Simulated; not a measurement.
`CC(Cl)BCl` + CH₄ → `CC(C)BCl` + HCl at 600 K and 1 bar (formal exchange of groups at a C–Cl bond).

Calculated with an electronic-structure code (gas phase, PBE0-D4/def2-TZVP geometries, no zero-point term in ΔE). CCSD(T)/CBS is the MP2 limit (def2-TZVPP, def2-QZVPP) plus CCSD(T) − MP2 in def2-TZVPP, frozen cores. This one scheme is used for every species. Each species was taken in one conformer, which may not be the lowest. Close contacts that the SMILES don't draw, and that count in the energies: B···Cl 2.43 Å in `CC(Cl)BCl`.

| species | CCSD(T)/CBS energy (Eh) | H − E (kJ/mol) | S (J/(mol·K)) |
| --- | --- | --- | --- |
| `CC(Cl)BCl` | -1023.50537 | 241.6 | 423.6 |
| CH₄ | -40.46206 | 140.4 | 215.7 |
| `CC(C)BCl` | -603.58867 | 344.6 | 442.2 |
| HCl | -460.38127 | 35.4 | 207.2 |

H − E and S are ideal-gas, rigid-rotor, harmonic terms from PBE0-D4/def2-TZVP, for one conformer and one mirror image of each species. 1 Eh = 2625.50 kJ/mol, R = 8.31446 J/(mol·K).

Question: By hand: ΔE, ΔH, ΔS and ΔG.

Answer: ΔE = (-603.58867) + (-460.38127) − (-1023.50537) − (-40.46206) = -0.00251 Eh = -6.6 kJ/mol. Δ(H − E) = 344.6 + 35.4 − 241.6 − 140.4 = -2.0, so ΔH = -8.6 kJ/mol. ΔS = 442.2 + 207.2 − 423.6 − 215.7 = 10.1 J/(mol·K). ΔG = -8.6 − 600 × (10.1)/1000 = -14.7 kJ/mol.

Question: By hand: the equilibrium constant, and the temperature at which ΔG would vanish if ΔH and ΔS stayed fixed.

Answer: log₁₀ K = −ΔG/(RT ln 10) = 1.3. ΔH and −TΔS have one sign here, so there is no such temperature.

TΔS isn't small against ΔH here. A doubt of 5 kJ/mol in ΔE shifts log₁₀ K by 0.4 here. Other conformers and mirror images would add mixing entropy, several J/(mol·K) or more a flexible species. Modes under 60 cm⁻¹, often nearly free rotors, make the harmonic entropy too high. These are equilibria of isolated gas molecules and say nothing of rates. Largest T1 diagnostic: 0.011 (customary marks: 0.02 for closed shells, 0.045 for open ones).

ΔS is within the doubt of such terms, so its sign, and with it that verdict, could turn.

Wall-clock times of runs on species here (2 to 13 atoms): PBE0-D4/def2-TZVPP single point (4 runs), 0.2 to 3.2 s each on 2 to 4 threads; CCSD(T)/def2-QZVPP single point (2 runs), 0.95 to 4.8 s each on 2 threads; PBE0-D4/def2-TZVP relaxation (4 runs), 0.65 to 49 s each on 2 to 4 threads; CCSD(T)/def2-TZVPP single point (4 runs), 0.25 s to 3.3 min each on 2 to 4 threads; MP2/def2-QZVPP single point (2 runs), 7 to 30 s each on 4 threads; PBE0-D4/def2-TZVP vibrational analysis (4 runs), 1.5 s to 3.2 min each on 2 to 4 threads. They ran on AMD EPYC 9R45 or Arm Neoverse V1 (where recorded). Some hosts were shared, and the program was a development build.
